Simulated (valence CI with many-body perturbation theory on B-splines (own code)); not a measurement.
The numbers below are computed, except where a source is named.
# Ladder of approximations for Cn39+

Level of theory: relativistic CI+MBPT: five valence electrons over a frozen Dirac-Fock core [Xe] 4f14, a basis of 7 s, 7 p, 8 d, 6 f, 4 g, 1 h functions for each j, with the one-electron correlation potential Σ1 (screened to all orders), the two-electron term Σ2, the three-electron term Σ3, Breit, model QED; selected single and double excitations, second order for the rest (own B-spline code, finite nucleus).

No measured spectrum was set against this ion. As an estimate, large intervals hold to a few tenths of a per cent, small ones and those within an open d or f shell to about a per cent. The list stops below the first excitations out of the core. Only levels of the ground parity were solved; by the run's estimate the other parity begins above the list, which can be wrong where configurations are misplaced. The start configuration was taken from a lighter ion of the sequence.

Each rung adds one term. CI alone is the Dirac-Coulomb CI over the frozen core; QED comes last and gives the full result, which names the levels. Energies are above (5d3/2^4 5d5/2) J=5/2 on the same rung, in cm⁻¹.

Levels are named by their leading jj configuration (3d3/2^4 stands for four electrons in 3d with j = 3/2), which in mixed levels can hold well under half, so a name can repeat and another be missing. Letters in brackets count levels of one name in rising energy.

| Level | CI alone | Σ1 | Σ2 | Σ3 | Breit | QED | Full |
| --- | --- | --- | --- | --- | --- | --- | --- |
| (5d3/2^3 5d5/2^2) J=5/2 [a] | 280716 | +2298 | +2149 | +526 | -4084 | +661 | 282266 |
| (5d3/2^3 5d5/2^2) J=7/2 [a] | 312771 | +2301 | +611 | -76 | -4259 | +657 | 312006 |
| (5d3/2^3 5d5/2^2) J=3/2 [a] | 315588 | +2296 | +1820 | -289 | -3917 | +655 | 316154 |
| (5d3/2^3 5d5/2^2) J=11/2 | 322251 | +2318 | -767 | -57 | -4784 | +654 | 319614 |
| (5d3/2^3 5d5/2^2) J=9/2 | 333772 | +2325 | -614 | -256 | -4518 | +660 | 331369 |
| (5d3/2^3 5d5/2^2) J=5/2 [b] | 341918 | +2329 | +461 | -534 | -4338 | +663 | 340499 |
| (5d3/2^3 5d5/2^2) J=7/2 [b] | 353708 | +2327 | -603 | -821 | -4319 | +660 | 350953 |
| (5d3/2^3 5d5/2^2) J=1/2 | 352365 | +2360 | +775 | -820 | -4046 | +669 | 351303 |
| (5d3/2^3 5d5/2^2) J=3/2 [b] | 399093 | +2363 | +1430 | -1563 | -3933 | +670 | 398060 |
| (5d3/2^2 5d5/2^3) J=5/2 [a] | 588541 | +4570 | +4231 | +241 | -8034 | +1314 | 590864 |
| (5d3/2^2 5d5/2^3) J=7/2 [a] | 615012 | +4601 | +2569 | -173 | -8336 | +1318 | 614991 |
| (5d3/2^2 5d5/2^3) J=11/2 | 621694 | +4616 | +1223 | -57 | -8880 | +1314 | 619910 |
| (5d3/2^2 5d5/2^3) J=9/2 [a] | 624246 | +4608 | +1810 | -309 | -8604 | +1313 | 623063 |
| (5d3/2^2 5d5/2^3) J=1/2 [a] | 631367 | +4608 | +3179 | -625 | -8006 | +1315 | 631839 |
| (5d3/2^2 5d5/2^3) J=13/2 | 640029 | +4633 | -41 | -255 | -9232 | +1314 | 636448 |
| (5d3/2^2 5d5/2^3) J=3/2 [a] | 636129 | +4589 | +5109 | -771 | -8044 | +1315 | 638328 |
| (5d3/2^2 5d5/2^3) J=5/2 [b] | 640409 | +4608 | +2732 | -703 | -8270 | +1319 | 640095 |
| (5d3/2^2 5d5/2^3) J=9/2 [b] | 657625 | +4608 | +2878 | -822 | -8524 | +1315 | 657080 |
| (5d3/2^2 5d5/2^3) J=7/2 [b] | 663968 | +4626 | +1468 | -1095 | -8591 | +1320 | 661696 |

The middle columns are the shifts that each term adds.

Task: How does the ionisation energy move along the ladder, and which term matters most?

Result: CI alone 1402.4, + Σ1 1404.8, + Σ2 1407.4, + Σ3 1407.4, + Breit 1406.7, + QED 1406.7 eV. The largest step is Σ2, 2.6 eV.

Time and hardware: the calculation behind this needed 4.3 min of wall time on one thread of Arm Neoverse V2. The host was shared, so the time is rough.
